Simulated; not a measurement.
Values are calculated unless marked as measured or tabulated.
All-electron atom: Th+ in [Rn] 6d1.5 7s1.5 (fractional occupations, a model configuration). Level of theory: Dirac Kohn-Sham, PBE, spin-unpolarised, spherical densities, finite nucleus; open shells fill j = l - 1/2 first; Fermi nuclear charge, rms radius 5.7848 fm (a radial shooting solver on a logarithmic mesh with Libxc functionals).

X-ray form factor f0, the Fourier transform of the density (f0(0) = 89):

| sin(theta)/lambda (1/angstrom) | f0 (electrons) |
|---|---|
| 0.05 | 87.489 |
| 0.1 | 83.801 |
| 0.15 | 79.373 |
| 0.2 | 74.984 |
| 0.25 | 70.839 |
| 0.3 | 66.980 |
| 0.4 | 60.141 |
| 0.5 | 54.297 |
| 0.6 | 49.193 |
| 0.8 | 40.791 |
| 1 | 34.405 |
| 1.25 | 28.271 |
| 1.5 | 23.461 |
| 2 | 17.169 |

Time and hardware: the calculation behind this took 0.2 s (wall time) on one thread (processor not recorded).
